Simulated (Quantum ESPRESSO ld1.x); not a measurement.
Question: All-electron atom: Pa75+ in [Ne] 3s2 3p4. Method: scalar-relativistic Kohn-Sham, LDA (Slater exchange, VWN5 correlation), spin-polarised, spherical densities, point nucleus; open shells are filled with parallel spins first; computed with ld1.x of Quantum ESPRESSO 7.5. Some entries of the table are withheld. Estimate them.

| orbital | occ. | eigenvalue (Ry) | <1/r> (bohr^-1) |
|---|---|---|---|
| 1s up | 1 | -8801.70 | 120.6 |
| 1s down | 1 | -8800.92 | 120.6 |
| 2s up | 1 | -2027.16 | 28.66 |
| 2s down | 1 | -2026.52 | 28.66 |
| 2p up | 3 | -1772.00 | 24.03 |
| 2p down | 3 | -1771.20 | 24.03 |
| 3s up | 1 | (1) | (2) |
| 3s down | 1 | (3) | (4) |
| 3p up | 3 | -734.507 | 10.03 |
| 3p down | 1 | -732.645 | 10.02 |

Answer: 
(1) 3s up eigenvalue (Ry): -807.951
(2) 3s up <1/r> (bohr^-1): 11.33
(3) 3s down eigenvalue (Ry): -806.081
(4) 3s down <1/r> (bohr^-1): 11.33

Run time: the calculation behind this needed 0.67 s (wall time) on one thread (processor not recorded).
